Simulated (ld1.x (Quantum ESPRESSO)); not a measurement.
## Before and after: TM potential for Es

Es, norm-conserving Troullier–Martins (Kleinman–Bylander form), made with ld1.x (Quantum ESPRESSO) 7.5 (PBE, scalar-relativistic). Core [Rn], reference 5f11 6d0 7s1.5 7p0.5. Waves: 7p (bound): rc 3.65 bohr; 6d (bound, empty): rc 2.50 bohr; 5f (bound): rc 1.25 bohr; 7s (bound): rc 2.50 bohr. Local part: the s channel. Core correction: none.

All-electron outer shells of the reference configuration (PBE, scalar-relativistic, ld1.x):

| shell | level (eV) | outermost node (bohr) | outermost maximum (bohr) |
| --- | --- | --- | --- |
| 6s | -59.16 | 0.67 | 1.17 |
| 6p | -25.52 | 0.77 | 1.43 |
| 5f | -5.50 | 0.38 | 0.84 |
| 7s | -4.61 | 1.53 | 3.17 |
| 7p | -1.28 | 2.02 | 4.98 |
| 6d | -1.28 | 0.93 | 2.35 |

Change: core correction a·sin(br)/r model core inside 1.54 bohr.

Cutoffs: the cutoffs (Ry, on a coarse ladder) from which the occupation-weighted sum of valence levels, in a spherical-Bessel basis at the reference potential, stays within 10 and 1 mRy of its value at 400 Ry; they do not see the model core or the augmentation charge, which bear on the density cutoff. Errors are all-electron minus pseudo energies relative to the spin-unpolarised reference configuration.

Q: What does the change do?

A: The potential gets neither clearly harder nor softer (160 Ry and 230 Ry → 160 Ry and 230 Ry); of the 6 tests that both files solve, the error grows in 2 and shrinks in 3 by more than 15 % and 0.3 meV (median size 389.8 → 352.2 meV); neither file shows a bound ghost at the reference potential, the only one tested. A model core, the more so a compact one, raises the density cutoff, which this test does not measure.

| quantity | base | changed |
| --- | --- | --- |
| cutoff, loose | 160 Ry | 160 Ry |
| cutoff, tight | 230 Ry | 230 Ry |
| bound ghosts | none | none |
| tests counted (converged, no solver errors) | 6 of 7 | 6 of 7 |
| error for 5f11 6d0 7s1 7p0, meV [ΔE 5.05 eV] | +17 | -6.1 |
| error for 5f11 6d0 7s0 7p0, meV [ΔE 17.53 eV] | +217 | -61 |
| error for 5f10 6d0 7s0 7p0, meV [ΔE 43.87 eV] | -949 | -1450 |
| error for 5f12 6d0 7s0 7p0, meV [ΔE 5.04 eV] | -615 | -771 |
| error for 5f11 6d0 7s1.5 7p0, meV [ΔE 1.03 eV] | +1.5 | -1.1 |
| error for 5f10 6d1 7s2 7p0, meV [ΔE 4.07 eV] | -562 | -644 |
| s: phases at 3.95 bohr within 0.05 rad from the reference energy up to (Ry; the scan ends near 5) | 0.8 | 0.8 |
| p: phases at 3.95 bohr within 0.05 rad from the reference energy up to (Ry; the scan ends near 5) | 1.0 | 1.0 |
| d: phases at 3.95 bohr within 0.05 rad from the reference energy up to (Ry; the scan ends near 5) | 1.1 | 1.1 |
| f: phases at 3.95 bohr within 0.05 rad from the reference energy up to (Ry; the scan ends near 5) | 0.5 | 0.5 |

Base: Tests not counted: 5f11 6d0 7s2 7p0 (solver errors, printed error +6.1 meV). These tests converged, but a pseudo level misses the all-electron one widely, so the file describes the atom poorly there or has found another state: 5f10 6d0 7s0 7p0: 5f by 2.5 eV (a node warning on the way). Changed file: Tests not counted: 5f11 6d0 7s2 7p0 (solver errors, printed error -0.4 meV). These tests converged, but a pseudo level misses the all-electron one widely, so the file describes the atom poorly there or has found another state: 5f10 6d0 7s0 7p0: 5f by 2.8 eV (a node warning on the way).

Of two timed runs behind this, the shorter took 2.6 s of wall time and the longer 2.7 s, on one thread (processor not recorded).
